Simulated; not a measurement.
Species: N0.25+. Configuration: [He] 2s2 2p(up 1.75, down 1) (fractional occupations, a model configuration).

Calculated with a radial shooting solver on a logarithmic mesh with Libxc functionals: scalar-relativistic Kohn-Sham, r2SCAN, spin-polarised, spherical densities, finite nucleus; meta-GGA in the generalised Kohn-Sham scheme; Fermi nuclear charge, rms radius 2.5582 fm.

Energy parts (eV):
total: -1479.975
kinetic: 1477.145
electron-nucleus: -3461.244
Hartree: 681.043
exchange-correlation: -176.918

Orbitals (lengths in bohr, moments of r in powers of bohr; r(max) is where P^2 peaks):
| orbital | occ. | eigenvalue (eV) | <r> | <r^2> | r(max) |
|---|---|---|---|---|---|
| 1s up | 1 | -393.5457 | 0.2293 | 0.07116 | 0.1483 |
| 1s down | 1 | -393.0167 | 0.2290 | 0.07088 | 0.1482 |
| 2s up | 1 | -23.4947 | 1.293 | 2.016 | 1.004 |
| 2s down | 1 | -21.9546 | 1.313 | 2.085 | 1.013 |
| 2p up | 1.75 | -10.9283 | 1.395 | 2.513 | 0.9633 |
| 2p down | 1 | -9.4035 | 1.450 | 2.737 | 0.9847 |

The highest occupied level is 2p down at -9.404 eV. The electron density at the nucleus is 211.5 e/bohr^3 (large components only). Spin moment in Bohr magnetons: 0.75.

Cost: the calculation behind this took 0.14 s of wall time on one thread (processor not recorded).
